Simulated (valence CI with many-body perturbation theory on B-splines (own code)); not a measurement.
# Energy levels of Es⁹²⁺

Method: valence CI with perturbative core correlation (CI+MBPT): five valence electrons over a frozen Dirac-Fock core [He], radial functions for each j: 9 s, 9 p, 8 d, 6 f, 3 g, 1 h, with the one-electron correlation potential Σ1, the two-electron term Σ2, the three-electron term Σ3, Breit, model QED; selected CI, second order for the rest (own B-spline code, finite nucleus).

No measured spectrum was set against this ion. As an estimate, large intervals hold to a few tenths of a per cent, small ones and those within an open d or f shell to about a per cent. Among the levels kept, up to 1500 cm⁻¹ of a level comes from second order outside the variational space, and about a tenth of that is noise between levels of different J, which matters for small intervals.

Levels 46 to 83 of 83, with energies above the lowest level, (2s^2 2p1/2^2 2p3/2) J=3/2. "Leading %" is the weight of the configuration and term that name the level; weights of strongly mixed levels are sums over their largest components and can fall short. In the jj column 3d3/2^4 stands for four electrons in 3d with j = 3/2. Lifetimes count E1, E2, E3, M1 and M2 decay at the calculated energies, and are blank where another channel may lead or the interval is too uncertain; long ones can be off by a factor of two.

| No. | Configuration | Term | J | E (eV) | Leading % | g | Lifetime | Leading jj |
| --- | --- | --- | --- | --- | --- | --- | --- | --- |
| 46 | 2s2.2p2.3d | 4F | 5/2 | 23200 | 50 | 0.926 | 1.59 fs | 2s^2 2p1/2 2p3/2 3d3/2 (100 %) |
| 47 | 2s2.2p2.3d | 4F | 3/2 | 23202 | 43 | 0.910 | 503 as | 2s^2 2p1/2 2p3/2 3d3/2 (100 %) |
| 48 | 2s2.2p2.3d | 4D | 1/2 | 23215 | 76 | 0.297 | 811 as | 2s^2 2p1/2 2p3/2 3d3/2 (100 %) |
| 49 | 2s2.2p2.3d | 2G | 7/2 | 23216 | 58 | 0.961 | 4.04 fs | 2s^2 2p1/2 2p3/2 3d3/2 (100 %) |
| 50 | 2s2.2p2.3d | 2D | 5/2 | 23235 | 38 | 1.089 | 144 as | 2s^2 2p1/2 2p3/2 3d3/2 (100 %) |
| 51 | 2s2.2p2.3d | 2D | 3/2 | 23241 | 48 | 1.065 | 141 as | 2s^2 2p1/2 2p3/2 3d3/2 (100 %) |
| 52 | 2s2.2p2.3d | 2P | 1/2 | 23257 | 40 | 1.455 | 137 as | 2s^2 2p1/2 2p3/2 3d3/2 (100 %) |
| 53 | 2s2.2p2.4p | 2P° | 3/2 | 23409 | 36 | 1.318 | 6.02 fs | 2s^2 2p1/2^2 4p3/2 (100 %) |
| 54 | 2s2.2p2.4d | 2D | 3/2 | 23458 | 44 | 0.784 | 1.38 fs | 2s^2 2p1/2^2 4d3/2 (100 %) |
| 55 | 2s.2p3.3p | 4D | 7/2 | 23550 | 33 | 1.347 | 35.5 fs | 2s 2p1/2^2 2p3/2 3p3/2 (67 %) |
| 56 | 2s.2p3.3p | 4P | 3/2 | 23574 | 23 | 1.441 | 856 as | 2s 2p1/2^2 2p3/2 3p3/2 (84 %) |
| 57 | 2s2.2p2.3d | 4D | 7/2 | 23581 | 30 | 1.308 | 5.19 fs | 2s^2 2p1/2 2p3/2 3d5/2 (68 %) |
| 58 | 2s2.2p2.3d | 2G | 9/2 | 23586 | 66 | 1.138 | 563 fs | 2s^2 2p1/2 2p3/2 3d5/2 (100 %) |
| 59 | 2s2.2p2.3d | 2F | 5/2 | 23596 | 40 | 1.127 | 223 as | 2s^2 2p1/2 2p3/2 3d5/2 (94 %) |
| 60 | 2s2.2p2.3d | 2P | 3/2 | 23597 | 37 | 1.307 | 305 as | 2s^2 2p1/2 2p3/2 3d5/2 (84 %) |
| 61 | 2s2.2p2.3d | 2D | 5/2 | 23598 | 20 | 1.303 | 404 as | 2s 2p1/2^2 2p3/2 3p3/2 (62 %) |
| 62 | 2s.2p3.3p | 2P | 1/2 | 23614 | 42 | 1.303 | 759 as | 2s 2p1/2^2 2p3/2 3p3/2 (100 %) |
| 63 | 2s2.2p2.3d | 4P | 5/2 | 23615 | 16 | 1.257 | 202 as | 2s^2 2p1/2 2p3/2 3d5/2 (43 %) |
| 64 | 2s2.2p2.3d | 2F | 7/2 | 23622 | 72 | 1.110 | 127 as | 2s^2 2p1/2 2p3/2 3d5/2 (99 %) |
| 65 | 2s2.2p2.4d | 2D | 5/2 | 23631 | 21 | 1.215 | 352 as | 2s^2 2p1/2^2 4d5/2 (65 %) |
| 66 | 2s2.2p2.3d | 2D | 3/2 | 23639 | 58 | 0.936 | 186 as | 2s^2 2p1/2 2p3/2 3d5/2 (99 %) |
| 67 | 2s2.2p2.3d | 2P | 1/2 | 23641 | 53 | 1.285 | 185 as | 2s^2 2p1/2 2p3/2 3d5/2 (98 %) |
| 68 | 2s2.2p2.4f | 2F° | 5/2 | 23643 | 42 | 0.842 | 1.02 fs | 2s^2 2p1/2^2 4f5/2 (98 %) |
| 69 | 2s.2p3.3d | 4D° | 5/2 | 23707 | 30 | 1.192 | 1.63 fs | 2s 2p1/2^2 2p3/2 3d3/2 (100 %) |
| 70 | 2s.2p3.3p | 2D | 5/2 | 23709 | 34 | 1.242 | 955 as | 2s 2p1/2^2 2p3/2 3p3/2 (98 %) |
| 71 | 2s.2p3.3d | 2F° | 7/2 | 23714 | 14 | 1.147 | 1.77 fs | 2s 2p1/2^2 2p3/2 3d3/2 (60 %) |
| 72 | 2s.2p3.3d | 4D° | 3/2 | 23717 | 30 | 1.285 | 836 as | 2s 2p1/2^2 2p3/2 3d3/2 (100 %) |
| 73 | 2s2.2p2.4f | 2F° | 7/2 | 23722 | 20 | 1.142 | 1.33 fs | 2s^2 2p1/2^2 4f7/2 (60 %) |
| 74 | 2s.2p3.3d | 4P° | 1/2 | 23728 | 47 | 2.081 | 1.72 fs | 2s 2p1/2^2 2p3/2 3d3/2 (100 %) |
| 75 | 2s.2p3.3p | 2P | 3/2 | 23737 | 39 | 1.211 | 1.20 fs | 2s 2p1/2^2 2p3/2 3p3/2 (99 %) |
| 76 | 2s.2p3.3p | 4P | 1/2 | 23745 | 35 | 1.698 | 2.38 fs | 2s 2p1/2^2 2p3/2 3p3/2 (98 %) |
| 77 | 2s.2p3.3d | 2D° | 3/2 | 23845 | 41 | 0.879 | 915 as | 2s 2p1/2^2 2p3/2 3d3/2 (99 %) |
| 78 | 2s.2p3.3d | 2F° | 5/2 | 23852 | 37 | 0.903 | 1.31 fs | 2s 2p1/2^2 2p3/2 3d3/2 (98 %) |
| 79 | 2s.2p3.3d | 4D° | 1/2 | 23864 | 44 | 0.594 | 808 as | 2s 2p1/2^2 2p3/2 3d3/2 (100 %) |
| 80 | 2s.2p3.3d | 4F° | 9/2 | 24071 | 52 | 1.291 | 636 fs | 2s 2p1/2^2 2p3/2 3d5/2 (100 %) |
| 81 | 2s.2p3.3d | 4D° | 5/2 | 24106 | 29 | 1.290 | 226 as | 2s 2p1/2^2 2p3/2 3d5/2 (100 %) |
| 82 | 2s.2p3.3d | 4D° | 7/2 | 24111 | 41 | 1.269 | 150 as | 2s 2p1/2^2 2p3/2 3d5/2 (100 %) |
| 83 | 2s.2p3.3d | 2D° | 3/2 | 24125 | 32 | 1.167 | 230 as | 2s 2p1/2^2 2p3/2 3d5/2 (99 %) |

Where two levels of one J and parity lie close, their mixing, g and order are uncertain.

Cost: the run behind this needed 3 min of wall time on one thread of Arm Neoverse V1. The host was shared with other jobs.
